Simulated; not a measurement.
`NBCN` + HCl → `NCBCl` + NH₃  (ligand exchange at a B–N bond)

Computed with an electronic-structure code on PBE0-D4/def2-TZVP structures; ΔE is electronic, products minus reactants. CCSD(T)/CBS is the MP2 limit (def2-TZVPP, def2-QZVPP) plus CCSD(T) − MP2 in def2-TZVPP, frozen cores. This one scheme is used for every species. Each species was taken in one conformer, which may not be the lowest.

| species | CCSD(T)/CBS(def2) energy (Eh) |
| --- | --- |
| `NBCN` | -176.50124 |
| HCl | -460.38127 |
| `NCBCl` | -580.36274 |
| NH₃ | -56.50880 |

Work out ΔE.

ΔE = (-580.36274) + (-56.50880) − (-176.50124) − (-460.38127) = 0.01097 Eh = +0.30 eV.

What do rigid-rotor, harmonic-oscillator terms from PBE0-D4/def2-TZVP frequencies (298.15 K, 1 bar) make of the CCSD(T)/CBS value? (Estimate.)

Computed: ΔZPE = +0.02 eV, ΔH = +0.32 eV, ΔS = -1 J/(mol·K), ΔG = +0.33 eV. Modes under 50 cm⁻¹ make the entropy rough.

Largest T1 diagnostic among the species: 0.011.

At CCSD(T), def2-SVP lies +0.10 eV from the extrapolated value and def2-TZVPP +0.03 eV. Leaving LDA and LC-ωPBE aside and taking each functional with its dispersion term where it has one, the values, not all of them listed here, spread over 0.12 eV, from B97M-V to CAM-B3LYP-D4. LDA lies +0.06 eV from PBE without D4.

Wall-clock times of runs on species here (2 to 11 atoms): CCSD(T)/def2-SVP single point (4 runs), 0.1 to 4.9 s each; PBE0-D4/def2-TZVP vibrational analysis (4 runs), 1.5 s to 2.8 min each. They ran on 2 threads of various AMD EPYC, Arm Neoverse and Intel Xeon processors (where recorded). Some hosts were shared, and the program was a development build.
